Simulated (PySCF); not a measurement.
# Mayer bond orders and bond lengths

Compound: C₃H₁₃PSi₃.
Numbering: `[SiH3:1][P:2]([SiH3:3])[SiH2:4][CH:5]1[CH2:6][CH2:7]1` (hydrogens: H8, H9, H10 on Si1; H11, H12, H13 on Si3; H14, H15 on Si4; H16 on C5; H17, H18 on C6; H19, H20 on C7)

Geometry (PBE0-D3(BJ)/def2-SVP, Å), atoms numbered from 1 in this order:
```xyz
20
C3H13PSi3 angstrom
Si     1.791    1.171    0.731
P      1.738   -0.365   -0.921
Si     2.574   -2.081    0.282
Si    -0.448   -0.926   -0.736
C     -1.502    0.572   -1.075
C     -2.922    0.634   -0.565
C     -1.880    1.505    0.052
H      1.267    2.467    0.209
H      0.996    0.771    1.936
H      3.217    1.352    1.142
H      4.044   -1.876    0.448
H      2.336   -3.344   -0.481
H      1.948   -2.210    1.636
H     -0.696   -2.025   -1.719
H     -0.784   -1.430    0.637
H     -1.327    1.053   -2.045
H     -3.305   -0.209    0.020
H     -3.671    1.098   -1.214
H     -1.542    1.263    1.065
H     -1.901    2.576   -0.163
```

Bond orders from the PBE0/pcSseg-1 density (PySCF). One conformer (not necessarily the lowest) at the PBE0-D3(BJ)/def2-SVP geometry, without solvent, vibrations or thermal averaging.

Task: How far do the computed orders between heavy atoms stray from the drawn ones?

Result: The largest departure is 0.125, at Si4–C5 (drawn single, 0.875). Drawn single, order below 0.88: Si4–C5 (0.875).

Task: Give the Mayer order of every bond between heavy atoms, beside its length.

Result: 
```csv
bond,drawn as,length (Å),Mayer order
Si1–P2,single,2.257,0.899
P2–Si3,single,2.256,0.905
P2–Si4,single,2.264,0.900
Si4–C5,single,1.863,0.875
C5–C6,single,1.510,0.950
C6–C7,single,1.492,0.971
C7–C5,single,1.511,0.950
```

Bonds between the same two heavy elements. P–Si: all 3 within 0.02 of one another (0.899 to 0.905). C–C: lowest C5–C6 and C7–C5 (0.950, 1.510 Å), highest C6–C7 (0.971, 1.492 Å). Bonds named together lie within 0.004.

Task: And the bonds to hydrogen?

Result: H–Si: 0.90 to 0.95 (8 bonds); C–H: 0.94 to 0.96 (5 bonds).

Task: Sum the orders of all bonds at each heavy atom with more than one neighbour and set the sums beside the valence in the SMILES.

Result: Si1 3.677 (drawn 4), P2 2.704 (drawn 3), Si3 3.686 (drawn 4), Si4 3.636 (drawn 4), C5 3.714 (drawn 4), C6 3.831 (drawn 4), C7 3.822 (drawn 4). Orders between atoms that aren't bonded are not in these sums.

The Mayer order sums products of elements of PS (density times overlap matrix) between the two atoms' basis functions, so it depends on the basis set.

Time and hardware: the PBE0/pcSseg-1 NMR shielding run behind this (20 atoms in its input) took 31 s (wall time) on one thread of Intel Xeon 6975P-C, with a peak memory of 1 GiB. The host was shared with other jobs.
